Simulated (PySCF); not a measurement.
**Computed properties of C3H4O2Si, SMILES C=C1OC(=O)[SiH2]1**

C3H4O2Si, SMILES C=C1OC(=O)[SiH2]1. Geometry: PBE0-D3(BJ)/def2-SVP. The structure was generated by enumeration, and PubChem lists no compound with its InChIKey, so it may never have been made. The values are those of a single conformer. All values are computed for the isolated molecule unless a solvent is named; none is compared with measurement here.

**Structure.** The optimised structure has Cs symmetry. All 24 harmonic modes at PBE0-D3(BJ)/def2-SVP (PySCF) are real, so it is a minimum. With heavy atoms numbered as in [CH2:1]=[C:2]1[O:3][C:4](=[O:5])[SiH2:6]1, the shortest bond between them is C4–O5 at 1.184 Å and the longest C4–Si6 at 1.947 Å.

**Vibrations.** The strongest infrared lines (harmonic, unscaled, degenerate partners summed) lie at 1023 cm⁻¹ (452 km/mol, C 54 %, O 34 %, H 10 %), 1967 cm⁻¹ (398 km/mol, C 63 %, O 36 %), 934 cm⁻¹ (111 km/mol, H 90 %). The softest mode is at 126 cm⁻¹ and the zero-point energy is 39.1 kcal/mol.

**Electronic structure.** ωB97X/def2-TZVP (PySCF) places the frontier levels at -9.89 and 1.08 eV, a gap of 10.97 eV, and gives a dipole moment of 3.95 D and a mean polarisability of 65.9 bohr³. PBE/def2-TZVP (PySCF) at the same geometry gives -6.44 and -2.19 eV, so its gap is 6.72 eV narrower. An orbital gap is neither the optical nor the fundamental gap.

**Excitations.** TDA-ωB97X/def2-SVPD (PySCF) has S1 at 5.02 eV (247 nm, f = 0.007, weak); the most intense of the 10 singlets computed lies at 7.28 eV (f = 0.68). T1 (TDA) is at 4.07 eV, 0.95 eV under S1. TDA-PBE/def2-SVPD (PySCF) puts S1 at 4.61 eV. No vertical singlet excitation falls in the visible range (under 3.1 eV).

**NMR.** GIAO shifts at PBE0/pcSseg-1 (PySCF) (non-relativistic, atoms alike by connectivity averaged): ¹³C from 112.9 to 178.4 ppm against TMS; ¹H at 5.7 ppm against TMS; ²⁹Si at -15.5 ppm against TMS.

**Solvation.** SMD-PBE0/def2-SVP (PySCF) gives -1.6 kcal/mol in water, -2.6 kcal/mol in methanol, -3.1 kcal/mol in 2-propanol (1 M in both phases, gas-phase geometry); of these solvents 2-propanol holds the molecule best.
